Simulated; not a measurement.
Reaction (formal exchange of groups at a C–B bond): `BB(C)C` + `[NH2][GaH2]` → `[CH3][GaH][NH2]` + `BBC`

Gas-phase electronic energies from the program, PBE0-D4/def2-TZVP geometries. CCSD(T)/CBS adds triple-zeta CCSD(T) − MP2 to the extrapolated MP2 energy (def2 sets, frozen cores). DFT in def2-TZVPP. For Ga outer-core shells are correlated without core-valence functions, which leaves a few kJ/mol of doubt a bond. Scalar relativity is left out up to krypton. One conformer a species, not always the lowest.

```csv
level,ΔE (kJ/mol)
PBE-D4,13.8
BLYP-D4,12.2
PBE0-D4,14.1
r2SCANh-D4,13.8
r2SCAN,13.4
CAM-B3LYP,12.6
HF/def2-QZVPP,12.4
CCSD/CBS(def2),7.7
```

Q: What does CCSD(T)/CBS give? (Best estimate.)

A: Computed: +7.9 kJ/mol. The listed levels differ from it by 5.9, 4.3, 6.2, 5.9, 5.5, 4.7, 4.5, -0.2 kJ/mol.

Largest T1 diagnostic among the species: 0.014.

Leaving LDA and LC-ωPBE aside and taking each functional with its dispersion term where it has one, the values, not all of them listed here, spread over 12.5 kJ/mol, from B2PLYP to B97M-V. LDA lies +6.2 kJ/mol from PBE without D4. At CCSD(T), def2-SVP lies +11.5 kJ/mol from the extrapolated value and def2-TZVPP +2.1 kJ/mol.

CCSD(T)/CBS has its own doubt, a few kJ/mol and more with outer-core shells, so smaller differences from it don't rank the levels.

Wall-clock times of runs on species here (6 to 12 atoms): LC-wPBE/def2-TZVPP single point (3 runs), 0.45 to 2.6 s each; PBE0-D4/def2-TZVP vibrational analysis (4 runs), 11 s to 2.4 min each. They ran on 2 to 4 threads of various AMD EPYC and Arm Neoverse processors (where recorded). Some hosts were shared, so the times are rough. The program was a development build.
